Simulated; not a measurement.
Consider the ligand exchange at a B–N bond: `B[N](C)[ZnH]` + `C=CNC` → `BN(C)C=C` + `C[NH][ZnH]`.

Program: an electronic-structure code. Geometries: PBE0-D4/def2-TZVP. ΔE: electronic, gas phase. CCSD(T)/CBS adds triple-zeta CCSD(T) − MP2 to the extrapolated MP2 energy (def2 sets, frozen cores). Functionals use def2-TZVPP. B3LYP here is the variant with VWN-RPA as its local correlation; programs differ in this. Scalar relativity is left out up to krypton. One conformer a species, not always the lowest.

**Question.** Is it downhill or uphill in electronic energy at CCSD(T)/CBS, and by how much? (Estimate.)

**Answer.** The calculation gave: Nearly level: ΔE = +1.0 kJ/mol.

**Question.** What do these levels give: ωB97X-V, ωB97M-V, PBE, B3LYP, HF/def2-TZVPP, MP2/def2-TZVPP, SCS-MP2/def2-TZVPP, CCSD(T)/def2-TZVPP, HF/def2-QZVPP, MP2/def2-QZVPP, HF/CBS(def2), CCSD/CBS(def2)? (Estimate.)

**Answer.** The calculation gave: ωB97X-V 5.1, ωB97M-V 5.5, PBE 9.4, B3LYP 7.4, HF/def2-TZVPP 8.8, MP2/def2-TZVPP 2.1, SCS-MP2/def2-TZVPP 3.4, CCSD(T)/def2-TZVPP 4.5, HF/def2-QZVPP 8.3, MP2/def2-QZVPP -0.1, HF/CBS(def2) 8.3, CCSD/CBS(def2) 1.0 kJ/mol.

Largest T1 diagnostic among the species: 0.016.

In def2-TZVPP, CCSD(T) changes the Hartree–Fock value by −4.3 kJ/mol (the triples alone add +0.1 kJ/mol) and MP2 by −6.7 kJ/mol.

Wall times of runs on species here (8 to 13 atoms): PBE0-D4/def2-TZVPP single point (4 runs), 1.6 to 2.8 s each; PBE0-D4/def2-TZVP vibrational analysis (3 runs), 59 s to 2.3 min each. They ran on 2 to 4 threads of various AMD EPYC and Intel Xeon processors (where recorded). Some hosts were shared, and the program was a development build.
